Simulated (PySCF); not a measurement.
Gas-phase equilibrium of 1 mol NF3, 0.38 mol H2O at 1800 K and 0.00133 bar, among 26 species (NH, O2, F2, N2, O, NO, F, HO2, HOF, H2O, H, FO, H2O2, O3, HF, H2, N2H2, NH2OH, N, N2O, NH3, F2O, NO2, NF3, NH2, OH). Only gases are allowed; each row takes one source of thermochemistry for all species, and Cantera finds the minimum.

Computed with PySCF (xtb for GFN2) and rigid-rotor harmonic-oscillator thermochemistry at 1 bar. The comparison is the NASA 1993 polynomial table, which mixes measured and estimated data. † marks an energy on the PBE0/def2-TZVP geometry and frequencies; other levels use their own. MP2 and CCSD(T) freeze the core. 6-31G* has spherical d functions here. Open shells (unrestricted) among the columns below: O2 (multiplicity 3), O (multiplicity 3, electronic degeneracy 9), F (multiplicity 2, electronic degeneracy 6), H (multiplicity 2), N (multiplicity 4); the rest are closed-shell singlets. GFN2 has no spin-polarisation term. Spin-orbit splitting is ignored; it lowers the true energy and changes the entropy of O, F. MP2 isn't extrapolated to the basis-set limit. CCSD(T) isn't extrapolated to the basis-set limit. The harmonic model lacks anharmonicity and excited electronic states, which grow with temperature; levels with a mode under 35 cm⁻¹ are left out.

Molecules larger than those listed are left out. Also missing: (HF)n, which can matter at low temperature or high pressure. Table species left out: FO2, HNO, HNO2, HNO3, H2F2, H3F3, H4F4, NF, NF2, NO3, N2H4.

With table thermochemistry: F 0.61, HF 0.21, N2 0.14, N2O 7.4e-10, O 0.00075, O2 0.051, H 5.4e-9, N 3.7e-10.

Question: How far does the composition move with the other sources (CCSD(T)/def2-SVP†, GFN2-xTB, HF/6-31G*, M06-2X/def2-TZVP†, MP2/def2-TZVPP†, ωB97M-V/def2-TZVP†)?

Answer: 
```json
[
 {"thermochemistry": "table", "x F": "0.61", "x HF": "0.21", "x N2": "0.14", "x N2O": "7.4e-10", "x O": "0.00075", "x O2": "0.051", "x H": "5.4e-9", "x N": "3.7e-10"},
 {"thermochemistry": "CCSD(T)/def2-SVP†", "x F": "0.61", "x HF": "0.21", "x N2": "0.13", "x N2O": "2.5e-10", "x O": "0.0044", "x O2": "0.049", "x H": "2.0e-7", "x N": "6.8e-9"},
 {"thermochemistry": "GFN2-xTB", "x F": "0.64", "x HF": "0.22", "x N2": "0.034", "x N2O": "0.11", "x O": "<1e-12", "x O2": "2.3e-8", "x H": "7.0e-8", "x N": "<1e-12"},
 {"thermochemistry": "HF/6-31G*", "x F": "0.59", "x HF": "0.17", "x N2": "0.12", "x N2O": "<1e-12", "x O": "0.095", "x O2": "6.6e-9", "x H": "0.020", "x N": "0.0076"},
 {"thermochemistry": "M06-2X/def2-TZVP†", "x F": "0.61", "x HF": "0.21", "x N2": "0.14", "x N2O": "4.5e-10", "x O": "0.00065", "x O2": "0.051", "x H": "1.7e-8", "x N": "4.8e-10"},
 {"thermochemistry": "MP2/def2-TZVPP†", "x F": "0.61", "x HF": "0.21", "x N2": "0.14", "x N2O": "2.8e-9", "x O": "0.00043", "x O2": "0.051", "x H": "4.8e-9", "x N": "3.7e-10"},
 {"thermochemistry": "ωB97M-V/def2-TZVP†", "x F": "0.61", "x HF": "0.21", "x N2": "0.14", "x N2O": "3.7e-10", "x O": "0.00057", "x O2": "0.051", "x H": "1.7e-8", "x N": "3.0e-10"}
]
```
The most sensitive of these is N2O: it spans a factor of 10^11.0 over these rows; at this temperature one factor of ten is RT ln 10 = 34 kJ/mol.
